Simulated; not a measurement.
`C[B](C)[InH2]` + `BC1CO1` → `BC1(C)CO1` + `C[BH][InH2]`  (formal exchange of groups at a C–B bond)

Calculated with an electronic-structure code (gas phase, PBE0-D4/def2-TZVP geometries, no zero-point term in ΔE). CCSD(T)/CBS is the MP2 limit (def2-TZVPP, def2-QZVPP) plus CCSD(T) − MP2 in def2-TZVPP, frozen cores. def2 core potentials past Kr. For In outer-core shells are correlated without core-valence functions, which leaves a few kJ/mol of doubt a bond.

`C[B](C)[InH2]`:

Z-matrix (Å, degrees):
```
C
B 1 1.563
H 1 1.092 2 116.6
H 1 1.103 2 104.3 3 116.2
H 1 1.096 2 113.7 3 -128.8
C 2 1.563 1 118.9 3 151.6
In 2 2.266 1 120.6 3 -28.4
H 6 1.096 2 113.7 1 22.8
H 6 1.092 2 116.7 1 151.6
H 6 1.103 2 104.3 1 -92.1
H 7 1.740 2 123.9 1 -85.3
H 7 1.740 2 123.9 1 94.7
```

`BC1CO1`:

Z-matrix (Å, degrees):
```
C
C 1 1.495
O 1 1.438 2 56.5
B 1 1.530 2 113.4 3 110.7
H 1 1.088 2 114.0 3 -102.3
H 2 1.088 1 120.1 3 -104.2
H 2 1.088 1 116.9 3 106.6
H 4 1.195 1 119.3 2 -54.1
H 4 1.196 1 119.9 2 121.8
```

`BC1(C)CO1`:

Z-matrix (Å, degrees):
```
C
C 1 1.502
C 1 1.497 2 117.6
B 1 1.534 2 123.8 3 142.9
O 1 1.443 2 114.2 3 -63.4
H 2 1.092 1 110.5 3 -95.3
H 2 1.093 1 110.5 3 145.5
H 2 1.092 1 111.1 3 25.7
H 3 1.089 1 121.3 2 154.4
H 3 1.089 1 116.0 2 5.1
H 4 1.197 1 120.0 2 -24.1
H 4 1.194 1 119.4 2 160.4
```

`C[BH][InH2]`:

Cartesian coordinates in Å:
```
C -1.311 0.007 0.739
B 0.217 0.253 0.589
In 1.464 -0.245 -1.213
H -1.618 -0.223 1.764
H -1.749 0.999 0.527
H -1.778 -0.695 0.048
H 0.764 0.817 1.500
H 2.355 -1.726 -1.378
H 1.657 0.814 -2.576
```

```json
{"species": "`C[B](C)[InH2]`", "SCS-MP2/def2-TZVPP energy (Eh)": "-295.02748"}
{"species": "`BC1CO1`", "SCS-MP2/def2-TZVPP energy (Eh)": "-178.85518"}
{"species": "`BC1(C)CO1`", "SCS-MP2/def2-TZVPP energy (Eh)": "-218.08361"}
{"species": "`C[BH][InH2]`", "SCS-MP2/def2-TZVPP energy (Eh)": "-255.78645"}
```

(1) Work out ΔE.

(2) What do rigid-rotor, harmonic-oscillator terms from PBE0-D4/def2-TZVP frequencies (298.15 K, 1 bar) make of the CCSD(T)/CBS value? (Estimate.)

Largest T1 diagnostic among the species: 0.014.

Results:

(1) ΔE = (-218.08361) + (-255.78645) − (-295.02748) − (-178.85518) = 0.01260 Eh = +33.1 kJ/mol. CCSD(T)/CBS gives +35.2 kJ/mol.

(2) Computed: ΔZPE = -1.6 kJ/mol, ΔH = +32.6 kJ/mol, ΔS = -4 J/(mol·K), ΔG = +33.8 kJ/mol.

At CCSD(T), def2-SVP lies −7.2 kJ/mol from the extrapolated value and def2-TZVPP −1.2 kJ/mol. In def2-TZVPP, CCSD(T) changes the Hartree–Fock value by +3.6 kJ/mol (the triples alone add +0.1 kJ/mol) and MP2 changes it by +5.0 kJ/mol.

Wall-clock times of runs on species here (9 to 12 atoms): PBE0-D4/def2-TZVPP single point (4 runs), 1.6 to 2.4 s each; CCSD(T)/def2-SVP single point (4 runs), 2.3 to 4.3 s each; MP2/def2-QZVPP single point (4 runs), 14 to 19 s each; PBE0-D4/def2-TZVP relaxation (4 runs), 18 to 64 s each; CCSD(T)/def2-TZVPP single point (4 runs), 40 s to 2 min each; PBE0-D4/def2-TZVP vibrational analysis (4 runs), 77 s to 2 min each. They ran on 2 to 4 threads of various AMD EPYC, Arm Neoverse and Intel Xeon processors. The hosts were shared, and the program was a development build.
